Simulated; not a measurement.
Results of a calculation; reference values are marked as such.
Q: Code: a radial shooting solver on a logarithmic mesh with Libxc functionals. Model: scalar-relativistic Kohn-Sham, LDA (Slater exchange, VWN5 correlation), spin-unpolarised, spherical densities, finite nucleus; Fermi nuclear charge, rms radius of each element as measured or else 0.836 A^(1/3) + 0.57 fm. Response by self-consistent Sternheimer equations with the Hartree and adiabatic LDA kernel, the relativistic mass of each level held fixed and spin-orbit coupling left out. For heavy and open-shell atoms this level of theory can miss by tens of per cent. Rank As3+, Th+, Rh, Sr, Np+ (NIST ground configurations) by static dipole polarisability, largest first.

A: Sr 178.3, Th+ 81.92, Np+ 66.94, Rh 53.21, As3+ 6.521 bohr^3.

Timing: 5 timed runs behind this needed 0.67 to 3.6 s of wall time each (median 1.6 s), on one thread (processor not recorded).
